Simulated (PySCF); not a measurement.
**One molecule, many functionals**

Cyclohexylamine, C6H13N.
InChI=1S/C6H13N/c7-6-4-2-1-3-5-6/h6H,1-5,7H2

Linear-response calculations in the def2-SVPD basis (PySCF; singlets by full response, triplets Tamm–Dancoff, core orbitals frozen in the response; HF means time-dependent Hartree–Fock). 'Strongest' is the level of largest summed f among the singlets computed (10 roots, of which the last may lack a degenerate partner); it can jump between rows when another state enters that window. S1 is the lowest singlet of each run and needn't be the same state throughout; f(S1) is that of one state. Isolated species at its PBE0-D3(BJ)/def2-SVP geometry (one conformer only).

```json
{"functional": "LDA", "kind": "LDA", "S1 (eV)": "5.47", "f(S1)": "0.007", "strongest (eV)": "5.76", "T1 (eV)": "5.36", "HOMO (eV)": "-5.46", "gap (eV)": "5.43", "ionisation energy, ΔSCF (eV)": "8.73"}
{"functional": "PBE", "kind": "GGA", "S1 (eV)": "5.44", "f(S1)": "0.006", "strongest (eV)": "5.75", "T1 (eV)": "5.32", "HOMO (eV)": "-5.34", "gap (eV)": "5.41", "ionisation energy, ΔSCF (eV)": "8.59"}
{"functional": "B3LYP", "kind": "global hybrid, 20% exact exchange", "S1 (eV)": "6.09", "f(S1)": "0.023", "strongest (eV)": "6.09", "T1 (eV)": "5.84", "HOMO (eV)": "-6.57", "gap (eV)": "7.05", "ionisation energy, ΔSCF (eV)": "8.94"}
{"functional": "PBE0", "kind": "global hybrid, 25% exact exchange", "S1 (eV)": "6.33", "f(S1)": "0.025", "strongest (eV)": "6.33", "T1 (eV)": "6.06", "HOMO (eV)": "-6.79", "gap (eV)": "7.57", "ionisation energy, ΔSCF (eV)": "8.91"}
{"functional": "BHandHLYP", "kind": "global hybrid, 50% exact exchange", "S1 (eV)": "6.79", "f(S1)": "0.028", "strongest (eV)": "6.79", "T1 (eV)": "6.47", "HOMO (eV)": "-8.20", "gap (eV)": "9.48", "ionisation energy, ΔSCF (eV)": "9.01"}
{"functional": "wB97X-D", "kind": "range-separated hybrid", "S1 (eV)": "6.67", "f(S1)": "0.032", "strongest (eV)": "9.19", "T1 (eV)": "6.49", "HOMO (eV)": "-8.72", "gap (eV)": "11.16", "ionisation energy, ΔSCF (eV)": "9.07"}
{"functional": "LC-wPBE", "kind": "range-separated hybrid", "S1 (eV)": "7.03", "f(S1)": "0.030", "strongest (eV)": "9.61", "T1 (eV)": "6.66", "HOMO (eV)": "-9.60", "gap (eV)": "12.14", "ionisation energy, ΔSCF (eV)": "9.24"}
{"functional": "HF", "kind": "Hartree–Fock", "S1 (eV)": "7.74", "f(S1)": "0.032", "strongest (eV)": "10.45", "T1 (eV)": "7.25", "HOMO (eV)": "-10.39", "gap (eV)": "13.23", "ionisation energy, ΔSCF (eV)": "not settled"}
```

What does CAM-B3LYP (range-separated hybrid) give?

S1 (eV) 6.44, f(S1) 0.028, strongest (eV) 6.44, T1 (eV) 6.14, HOMO (eV) -8.25, gap (eV) 9.68, ionisation energy, ΔSCF (eV) 9.13. S1 runs from 5.44 eV (PBE) to 7.74 eV (HF), a spread of 2.30 eV, while the orbital gap spreads over 7.8 eV. Along PBE (0%), B3LYP (20%), PBE0 (25%), BHandHLYP (50%), HF (100%) S1 rises with the share of exact exchange. −ε(HOMO) comes closest to its own ΔSCF ionisation energy with wB97X-D (-0.35 eV) and misses most with LDA (-3.26 eV). 'Not settled' means that the ion's SCF failed to converge or may have ended in another state than the lowest.

Cost: 9 timed runs behind this (inputs of 20 atoms) needed 35 s to 2.3 min of wall time each (median 1.8 min), on one thread (processor not recorded). For example: TDDFT HF/def2-SVPD, 35 s; TDDFT BHandHLYP/def2-SVPD, 96 s; TDDFT PBE0/def2-SVPD, 1.7 min; TDDFT wB97X-D/def2-SVPD, 1.8 min; TDDFT PBE/def2-SVPD, 2 min; TDDFT LC-wPBE/def2-SVPD, 2.3 min. This isn't a like-for-like benchmark.
